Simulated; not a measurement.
Ds, 110 electrons, occupied as [Hg] 5f14 6p4 6d9 7s1 7p2 (a chosen configuration; the ground configuration is not known). All-electron calculation, scalar-relativistic Kohn-Sham, SCAN, spin-polarised, spherical densities, finite nucleus; open shells are filled with parallel spins first (spin-orbit coupling, left out, can overturn this in heavy ions); meta-GGA in the generalised Kohn-Sham scheme; Fermi nuclear charge, rms radius 6.05 fm (estimated from 0.836 A^(1/3) + 0.57 fm). Program: a radial shooting solver on a logarithmic mesh with Libxc functionals. Some entries of the table are withheld. Estimate them.

orbital,occ.,eigenvalue (eV),<r^2> (bohr^2)
1s up,1,-183108.4,0.0001500
1s down,1,-183108.2,0.0001500
2s up,1,-36993.07,0.002184
2s down,1,-36992.90,0.002184
2p up,3,-28155.73,0.002232
2p down,3,-28155.50,0.002232
3s up,1,-9886.208,0.01417
3s down,1,-9886.010,0.01417
3p up,3,-7516.627,0.01679
3p down,3,-7516.431,0.01679
3d up,5,-6016.342,0.01432
3d down,5,-6016.125,0.01432
4s up,1,-2807.118,0.06342
4s down,1,-2806.856,0.06342
4p up,3,-2038.664,0.07937
4p down,3,-2038.463,0.07937
4d up,5,-1464.947,0.08575
4d down,5,-1464.684,0.08574
4f up,7,-925.3780,0.07810
4f down,7,-925.0758,0.07809
5s up,1,-719.1154,0.2475
5s down,1,-718.8244,0.2480
5p down,3,-466.2732,0.3292
5p up,3,-466.1062,0.3283
5d down,5,-258.9045,0.4250
5d up,5,-258.7215,0.4242
6s down,1,-130.2839,1.058
6s up,1,-129.7129,1.057
5f up,7,-68.7659,0.6520
5f down,7,-68.2422,0.6490
6p up,3,(1),1.641
6p down,1,(2),1.639
6d up,5,-14.1602,3.449
7s up,1,-13.3071,6.638
6d down,4,-12.4200,3.381
7p up,2,-3.6713,16.16

Answer. 
(1) 6p up eigenvalue (eV): -64.1020
(2) 6p down eigenvalue (eV): -63.7691

Timing: the run behind this took 0.39 s of wall time on one thread of AMD EPYC 7R43. The host was shared with other jobs.
